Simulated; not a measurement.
Several settings on one geometry of Ag13C4O4⁻ (started as a model of: Ag13(CO)4) (that of the charge -1 singlet, PBE-D4/def2-SVP). The program on 2 threads of AMD EPYC 7R13 on a shared host and a share (18 GiB) of an NVIDIA H100 80GB HBM3; times are rough.

```tsv
atom	x (Å)	y (Å)	z (Å)
Ag1	-0.0009	-0.0034	0.0002
Ag2	2.3077	-0.0061	-1.5151
Ag3	2.3084	-0.0026	1.5146
Ag4	-2.3112	-0.0034	-1.5147
Ag5	-2.3102	0.0009	1.5157
Ag6	-1.5890	2.2709	-0.0027
Ag7	1.5898	2.2687	-0.0029
Ag8	-1.5932	-2.2747	0.0038
Ag9	1.5880	-2.2766	0.0026
Ag10	-0.0016	-1.5153	2.3977
Ag11	0.0005	1.5146	2.3942
Ag12	-0.0026	-1.5208	-2.3937
Ag13	-0.0007	1.5091	-2.3974
C14	3.8177	-0.0052	-2.8629
O15	4.7221	-0.0028	-3.5862
C16	3.8175	-0.0014	2.8635
O17	4.7204	-0.0006	3.5884
C18	-3.8194	-0.0068	-2.8647
O19	-4.7215	-0.0104	-3.5905
C20	-3.8179	0.0069	2.8662
O21	-4.7198	0.0127	3.5924
```

Totals from different functionals, basis sets or treatments of relativity can't be compared as stabilities.

In the def2 sets Ag takes a core potential; there is no spin–orbit coupling. HSE06 is defined as in plane-wave codes, on full-range PBE exchange. Correlated methods freeze no core orbitals; core or outer-core shells of Ag are correlated, in sets that lack core-valence functions. A multiply charged anion in the gas phase is held together partly by the finite basis.

The spins typed aren't always the lowest for that charge.

Problem. Give the basis size and estimate the energy, ⟨S²⟩ and time of these runs.

```csv
run,method,charge,state,further keys
1,RKS B97/def2-SVP,-1,singlet,fitting: {mean_field: def2-universal-jkfit}; scf: {omitted_lower_state_checks: [starts]}
2,ROKS HSE06-D3(BJ)-ATM/def2-SVP,-1,triplet,fitting: {mean_field: def2-universal-jkfit}; scf: {omitted_lower_state_checks: [starts]}; forces asked
3,"RKS PBE, rpa/def2-SVP",-1,singlet,fitting: {mean_field: def2-universal-jkfit}; nuclear_model: gaussian; electrons: all; scf: {omitted_lower_state_checks: [starts]}
4,UKS ωPBEh/def2-SVP,-2,doublet,fitting: {mean_field: def2-universal-jkfit}; pseudopotentials: {relativity: none}; scf: {lower_state_search: off}; forces asked
```

Solution. 
```tsv
run	functions	energy (Eh)	⟨S²⟩	wall time
1	515	-2363.8921	–	13 s
2	515	-2363.3822	–	20 s
3	515	-2357.8246	–	9 s
4	515	-2363.3288	0.76	17 s
```

The highest occupied level of an anion often lies above zero with these methods, and sets without diffuse functions describe the outer electron poorly. The restricted singlet is unstable towards broken spin symmetry in Hartree–Fock (as tested in another run); at RKS B97/def2-SVP this wasn't settled.
